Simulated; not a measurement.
Species: C$_{2}$H$_{5}$F, charge 0, singlet. C2H5F (fluoroethane, SMILES CCF).
B3LYP-D3(BJ)/def2-TZVP minimum from the program:
```xyz
8

C      1.1749    -0.1488     0.2623
C     -0.3123    -0.4021     0.2278
F     -0.9475     0.5899    -0.5283
H      1.6692    -0.9237     0.8528
H      1.5927    -0.1644    -0.7450
H      1.3912     0.8196     0.7152
H     -0.7514    -0.3742     1.2278
H     -0.5492    -1.3616    -0.2375
```
Charge 0, spin multiplicity 1.

Wanted: enthalpy of formation at 298 K (by atomisation, with harmonic B3LYP-D3(BJ) thermal terms and the atoms' measured values of the G2/97 table; no spin-orbit terms), in kJ/mol. Radicals and triplets start from unrestricted determinants; spin-orbit coupling is neglected. CBS(X,Y): correlation extrapolated as X^-3, Hartree-Fock from the larger set (Q,5: extrapolated as (X+1)exp(-9√X)). A bracket is a step between two methods taken in the basis named. Functionals run without relativity, which enters their misses. 'core' is core correlation in cc-pwCVTZ, 'X2C' scalar relativity in cc-pVTZ-DK, both at CCSD(T). Where a partner has so few electrons that a lower coupled-cluster level is exact, that level stands in.

Measured: -65.1 kcal/mol, -272.5 kJ/mol (Active Thermochemical Tables 1.112 (ions: stationary electron), as tabulated in the package chemicals); atomic spin-orbit terms, which the calculations lack, would raise the computed values.

What does PBE/def2-TZVPD give here, and how do the other levels compare?

PBE gives -316.9 kJ/mol, 44.4 kJ/mol below it. Errors of the others: B3LYP/def2-TZVPD 13.3; PBE0/def2-TZVPD 2.5; CCSD(T)/CBS(cc-pVQZ,cc-pV5Z) + core + X2C -2.2; CCSD(T)/CBS(cc-pVQZ,cc-pV5Z) + [CCSDT(Q) - CCSD(T)]/cc-pVDZ + core + X2C -3.9 kJ/mol. Nearer than PBE: B3LYP/def2-TZVPD, PBE0/def2-TZVPD, CCSD(T)/CBS(cc-pVQZ,cc-pV5Z) + core + X2C, CCSD(T)/CBS(cc-pVQZ,cc-pV5Z) + [CCSDT(Q) - CCSD(T)]/cc-pVDZ + core + X2C.
